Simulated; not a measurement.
The numbers below are computed, except where a source is named.
Ra II, 87 electrons, occupied as [Rn] 5f1 (not the ground configuration).

Level of theory: scalar-relativistic Kohn-Sham, PBEsol, spin-polarised, spherical densities, finite nucleus; open shells are filled with parallel spins first (spin-orbit coupling, left out, can overturn this in heavy ions); Fermi nuclear charge, rms radius 5.7211 fm (a radial shooting solver on a logarithmic mesh with Libxc functionals).

Energy parts (Ry):
part                        energy
total                  -49912.5215
kinetic                 57634.0721
electron-nucleus      -125457.0869
Hartree                 18770.0598
exchange-correlation     -859.5665

Orbitals (lengths in bohr, moments of r in powers of bohr; <r^-3> diverges for s and p1/2; r(90%) holds 90 % of the orbital's charge):
1s up: occ. 1; eigenvalue (Ry) -7650.546; <r^2> 0.0002965; r(90%) 0.0269; <r> 0.01457
1s down: occ. 1; eigenvalue (Ry) -7650.546; <r^2> 0.0002965; r(90%) 0.0269; <r> 0.01457
2s up: occ. 1; eigenvalue (Ry) -1406.503; <r^2> 0.004455; r(90%) 0.0955; <r> 0.06122
2s down: occ. 1; eigenvalue (Ry) -1406.503; <r^2> 0.004455; r(90%) 0.0955; <r> 0.06122
2p up: occ. 3; eigenvalue (Ry) -1186.005; <r^2> 0.003897; <r^-3> 39390; r(90%) 0.0922; <r> 0.05640
2p down: occ. 3; eigenvalue (Ry) -1186.005; <r^2> 0.003897; <r^-3> 39390; r(90%) 0.0922; <r> 0.05640
3s up: occ. 1; eigenvalue (Ry) -349.1671; <r^2> 0.02855; r(90%) 0.232; <r> 0.1579
3s down: occ. 1; eigenvalue (Ry) -349.1661; <r^2> 0.02855; r(90%) 0.232; <r> 0.1579
3p up: occ. 3; eigenvalue (Ry) -287.1880; <r^2> 0.03013; <r^-3> 9388; r(90%) 0.241; <r> 0.1611
3p down: occ. 3; eigenvalue (Ry) -287.1870; <r^2> 0.03013; <r^-3> 9388; r(90%) 0.241; <r> 0.1611
3d up: occ. 5; eigenvalue (Ry) -229.5081; <r^2> 0.02502; <r^-3> 1084; r(90%) 0.226; <r> 0.1463
3d down: occ. 5; eigenvalue (Ry) -229.5074; <r^2> 0.02502; <r^-3> 1084; r(90%) 0.226; <r> 0.1463
4s up: occ. 1; eigenvalue (Ry) -85.90140; <r^2> 0.1335; r(90%) 0.492; <r> 0.3440
4s down: occ. 1; eigenvalue (Ry) -85.90073; <r^2> 0.1335; r(90%) 0.492; <r> 0.3441
4p up: occ. 3; eigenvalue (Ry) -65.60943; <r^2> 0.1544; <r^-3> 2406; r(90%) 0.533; <r> 0.3688
4p down: occ. 3; eigenvalue (Ry) -65.60887; <r^2> 0.1544; <r^-3> 2406; r(90%) 0.533; <r> 0.3688
4d up: occ. 5; eigenvalue (Ry) -43.88284; <r^2> 0.1701; <r^-3> 250.5; r(90%) 0.570; <r> 0.3843
4d down: occ. 5; eigenvalue (Ry) -43.88226; <r^2> 0.1701; <r^-3> 250.5; r(90%) 0.570; <r> 0.3843
4f up: occ. 7; eigenvalue (Ry) -20.39397; <r^2> 0.1772; <r^-3> 54.33; r(90%) 0.605; <r> 0.3877
4f down: occ. 7; eigenvalue (Ry) -20.39304; <r^2> 0.1772; <r^-3> 54.33; r(90%) 0.605; <r> 0.3877
5s up: occ. 1; eigenvalue (Ry) -18.15617; <r^2> 0.5986; r(90%) 1.04; <r> 0.7317
5s down: occ. 1; eigenvalue (Ry) -18.15264; <r^2> 0.5984; r(90%) 1.03; <r> 0.7316
5p up: occ. 3; eigenvalue (Ry) -12.08887; <r^2> 0.7657; <r^-3> 527.6; r(90%) 1.18; <r> 0.8257
5p down: occ. 3; eigenvalue (Ry) -12.08358; <r^2> 0.7654; <r^-3> 527.9; r(90%) 1.18; <r> 0.8255
5d up: occ. 5; eigenvalue (Ry) -5.44937; <r^2> 1.133; <r^-3> 42.29; r(90%) 1.46; <r> 0.9970
5d down: occ. 5; eigenvalue (Ry) -5.44122; <r^2> 1.132; <r^-3> 42.34; r(90%) 1.46; <r> 0.9965
5f up: occ. 1; eigenvalue (Ry) -0.17390; <r^2> 33.62; <r^-3> 0.8434; r(90%) 9.34; <r> 4.832
6s up: occ. 1; eigenvalue (Ry) -2.95891; <r^2> 3.158; r(90%) 2.40; <r> 1.680
6s down: occ. 1; eigenvalue (Ry) -2.94380; <r^2> 3.152; r(90%) 2.40; <r> 1.679
6p up: occ. 3; eigenvalue (Ry) -1.62112; <r^2> 4.955; <r^-3> 73.94; r(90%) 3.04; <r> 2.097
6p down: occ. 3; eigenvalue (Ry) -1.60281; <r^2> 4.931; <r^-3> 74.33; r(90%) 3.03; <r> 2.092

The highest occupied level is 5f up at -2.366 eV. The density falls to 0.001 e/bohr^3 at r = 4.24 bohr.

Run on one thread of a shared host, so times are rough (Arm Neoverse V2): 0.4 s of CPU time, 0.4 s wall, 19 iterations on 2360 mesh points.
